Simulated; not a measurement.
Input file:

```yaml
crystal:
  periodic: [false, false, false]
  atoms:
    - { symbol: C, position_ang: [-0.6747, 0.1635, 1.0268] }
    - { symbol: "N", position_ang: [0.1278, 0.7085, 0.1964] }
    - { symbol: B, position_ang: [0.6842, -0.0713, -0.9695] }
    - { symbol: F, position_ang: [0.4047, -1.4365, -1.192] }
    - { symbol: F, position_ang: [1.6754, 0.5496, -1.8533] }
    - { symbol: H, position_ang: [-1.0726, -0.801, 0.9174] }
    - { symbol: H, position_ang: [0.09592, 1.62563, 0.68574] }
basis:
  gaussian: { orbitals: "6-31G*" }
hamiltonian:
  xc: hf
relax:
  f_tol: 0.02
  max_steps: 50
output:
  orbitals: {}
```

Run as:

```bash
$ dft run input.yaml --threads 1 --pin off --max-ram 2048MiB --backend cpu --events-out ev --progress --plain --runs-dir out
```

Hardware: 1 thread of AMD EPYC 9R45 (Zen 5), with other jobs on the host.

Q: Roughly how long does this run take, and how much memory?

A: 6 s, with a peak of 0.15 GiB, for 8 ionic steps.
